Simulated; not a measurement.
HAT-CN, `N#Cc1nc2c3nc(C#N)c(C#N)nc3c3nc(C#N)c(C#N)nc3c2nc1C#N`. Total charge 0; singlet. Geometry r2SCAN-D4/def2-SVP.

Cartesian coordinates in Å:
```
N -3.518 2.897 4.094
C -3.022 2.322 3.211
C -2.440 1.611 2.108
N -1.137 1.376 2.132
C -0.607 0.712 1.098
C 0.829 0.439 1.096
N 1.567 0.862 2.129
C 2.866 0.602 2.102
C 3.671 1.050 3.203
N 4.346 1.403 4.083
C 3.460 -0.107 1.005
C 4.870 -0.380 0.990
N 6.015 -0.589 1.002
N 2.730 -0.527 -0.017
C 1.418 -0.265 0.009
C 0.587 -0.716 -1.106
N 1.165 -1.377 -2.116
C 0.390 -1.773 -3.114
C 0.996 -2.484 -4.205
N 1.463 -3.061 -5.101
C -1.021 -1.504 -3.113
C -1.847 -1.941 -4.203
N -2.496 -2.305 -5.098
N -1.594 -0.851 -2.114
C -0.811 -0.450 -1.105
C -1.416 0.274 0.012
N -2.733 0.513 -0.011
C -3.256 1.171 1.012
C -4.667 1.435 1.001
N -5.808 1.662 1.016
```

Single mean-field runs in def2-SVP, def2-TZVP are fitted with def2-universal-jkfit. The restricted singlet is unstable towards broken spin symmetry in Hartree–Fock (as tested in another run); at HF/STO-3G this wasn't settled.

Task: Estimate the orbital energies around the gap (eV) with HF/STO-3G, PBE-D4/def2-SVP, PBE-D4/def2-TZVP, r2SCAN-D4/def2-TZVP, PBE0-D4/def2-SVP.

Result: 
```tsv
orbital	HF/STO-3G	PBE-D4/def2-SVP	PBE-D4/def2-TZVP	r2SCAN-D4/def2-TZVP	PBE0-D4/def2-SVP
HOMO−5	-10.91	-8.60	-8.82	-9.30	-10.27
HOMO−4	-10.91	-8.23	-8.33	-8.53	-9.61
HOMO−3	-10.84	-8.23	-8.33	-8.53	-9.58
HOMO−2	-10.79	-7.84	-8.07	-8.45	-9.58
HOMO−1	-9.13	-7.80	-7.99	-8.38	-9.26
HOMO	-9.13	-7.80	-7.98	-8.38	-9.26
LUMO	1.42	-5.31	-5.44	-5.44	-4.74
LUMO+1	1.42	-5.31	-5.44	-5.44	-4.74
LUMO+2	2.85	-5.18	-5.41	-5.43	-4.52
LUMO+3	3.84	-3.98	-4.11	-4.02	-3.16
LUMO+4	4.37	-3.90	-4.06	-3.98	-3.06
LUMO+5	4.37	-3.90	-4.06	-3.98	-3.06
```

Time and hardware: 5 timed runs behind this (inputs of 30 atoms) needed 1.3 to 5.5 s of wall time each (median 2.5 s), on one NVIDIA H100 GPU, with 4 threads of AMD EPYC 7R13. For example: PBE-D4/def2-SVP single point, 2.4 s; PBE0-D4/def2-SVP single point, 2.5 s; PBE-D4/def2-TZVP single point, 3.7 s; r2SCAN-D4/def2-TZVP single point, 5.5 s. This isn't a like-for-like benchmark. The hosts and some GPUs were shared with other jobs. The program was a development build.
